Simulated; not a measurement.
Geometry (Å), basis def2-TZVPD:
```xyz
17

C      2.59186     0.23353     0.85960
C      1.33963     0.63466     0.08654
C      0.48590    -0.57870    -0.32598
C     -0.72759    -0.19424    -1.10379
C     -1.99366    -0.00235    -0.57159
C     -2.36340    -0.15471     0.74722
H      3.18026     1.10773     1.14406
H      2.33303    -0.30599     1.77389
H      3.23194    -0.41934     0.26122
H      0.72411     1.30648     0.69035
H      1.61935     1.19658    -0.80925
H      0.20802    -1.13536     0.57262
H      1.10696    -1.25071    -0.92753
H     -0.59059    -0.00064    -2.16190
H     -2.76902     0.30332    -1.26816
H     -3.38236     0.02065     1.06135
H     -1.65809    -0.45181     1.51129
```

Output of a run of the program:

```
WARN dft: RAYON_NUM_THREADS=12 ignored (pool sized by the plan → 12); use --threads N
Functional definition: SVWN5
integrals: 0.28 GiB planned
1605 factors; their error is unknown
0.23 GiB of the device are held for the grids
1.95 GiB of device memory are held for the factors and their scratch space
mean field: 2.54 GiB planned
mean field evaluation 1: about -6318.9385 eV, gradient 6.8e1 eV
mean field evaluation 2: about -6271.6716 eV, gradient 1.1e2 eV
mean field evaluation 4: about -6340.0997 eV, gradient 1.8e1 eV
mean field evaluation 8: about -6341.7439 eV, gradient 3.5e-1 eV
mean field evaluation 16: about -6341.6703 eV, gradient 3.2e-3 eV
mean field -6341.67031135 eV, -233.0520854035 hartree, gradient 7.3e-5 eV, S^2 0.755941; 0 other end points of the search recorded, 0 dependent functions left out
the calculation of the forces begins
reference -6341.67036587 eV, -233.0520874073 hartree; 24, 23 occupied and 297, 298 virtual orbitals, 1605 factors
Total energy: -6341.67036587 eV, -233.0520874073 hartree
Atom 0 at     2.591857     0.233532     0.859598 Å, force    -0.645239     0.163860    -0.397884 eV/Å
Atom 1 at     1.339631     0.634655     0.086543 Å, force     0.243412    -0.742362     0.174156 eV/Å
Atom 2 at     0.485904    -0.578698    -0.325982 Å, force    -0.331292     0.785269    -0.226201 eV/Å
Atom 3 at    -0.727594    -0.194245    -1.103786 Å, force     0.220345    -0.123358     0.706245 eV/Å
Atom 4 at    -1.993659    -0.002353    -0.571586 Å, force     0.382814    -0.164551     0.422389 eV/Å
Atom 5 at    -2.363404    -0.154709     0.747223 Å, force     0.191950     0.066267    -0.631961 eV/Å
Atom 6 at     3.180256     1.107731     1.144060 Å, force     0.165318     0.257833     0.078372 eV/Å
Atom 7 at     2.333027    -0.305994     1.773890 Å, force    -0.091430    -0.166616     0.266040 eV/Å
Atom 8 at     3.231937    -0.419339     0.261217 Å, force     0.178982    -0.200477    -0.187847 eV/Å
Atom 9 at     0.724110     1.306476     0.690349 Å, force    -0.229768     0.204538     0.185620 eV/Å
Atom 10 at     1.619345     1.196580    -0.809249 Å, force     0.070652     0.170095    -0.288480 eV/Å
Atom 11 at     0.208022    -1.135355     0.572619 Å, force    -0.130573    -0.175190     0.366370 eV/Å
Atom 12 at     1.106957    -1.250707    -0.927529 Å, force     0.229064    -0.197260    -0.192600 eV/Å
Atom 13 at    -0.590589    -0.000641    -2.161902 Å, force     0.055848     0.073837    -0.397650 eV/Å
Atom 14 at    -2.769021     0.303317    -1.268159 Å, force    -0.274568     0.110084    -0.261154 eV/Å
Atom 15 at    -3.382358     0.020650     1.061346 Å, force    -0.375767     0.069536     0.100796 eV/Å
Atom 16 at    -1.658090    -0.451811     1.511292 Å, force     0.340253    -0.131506     0.283789 eV/Å
Dipole moment:     0.120644     0.024607    -0.018788 e Å
```

Q: Write an input that produces this run.

A: Several could match; the one computed here: 
Input:
```yaml
crystal:
  periodic: [false, false, false]
  atoms:
    - {symbol: C, position_ang: [2.59185668, 0.23353234, 0.85959796]}
    - {symbol: C, position_ang: [1.33963107, 0.63465522, 0.08654331]}
    - {symbol: C, position_ang: [0.48590429, -0.57869770, -0.32598208]}
    - {symbol: C, position_ang: [-0.72759448, -0.19424485, -1.10378557]}
    - {symbol: C, position_ang: [-1.99365948, -0.00235347, -0.57158579]}
    - {symbol: C, position_ang: [-2.36340410, -0.15470936, 0.74722316]}
    - {symbol: H, position_ang: [3.18025573, 1.10773097, 1.14406005]}
    - {symbol: H, position_ang: [2.33302663, -0.30599380, 1.77389033]}
    - {symbol: H, position_ang: [3.23193730, -0.41933941, 0.26121653]}
    - {symbol: H, position_ang: [0.72411041, 1.30647641, 0.69034943]}
    - {symbol: H, position_ang: [1.61934517, 1.19658044, -0.80924864]}
    - {symbol: H, position_ang: [0.20802208, -1.13535541, 0.57261896]}
    - {symbol: H, position_ang: [1.10695735, -1.25070743, -0.92752898]}
    - {symbol: H, position_ang: [-0.59058924, -0.00064118, -2.16190201]}
    - {symbol: H, position_ang: [-2.76902149, 0.30331743, -1.26815913]}
    - {symbol: H, position_ang: [-3.38235811, 0.02065009, 1.06134568]}
    - {symbol: H, position_ang: [-1.65808991, -0.45181096, 1.51129186]}
basis:
  gaussian:
    orbitals: def2-TZVPD
hamiltonian:
  xc: {name: SVWN5}
magnetization: {spin_polarized: true, initial_magnetization: 1}
output: {forces: true}
```
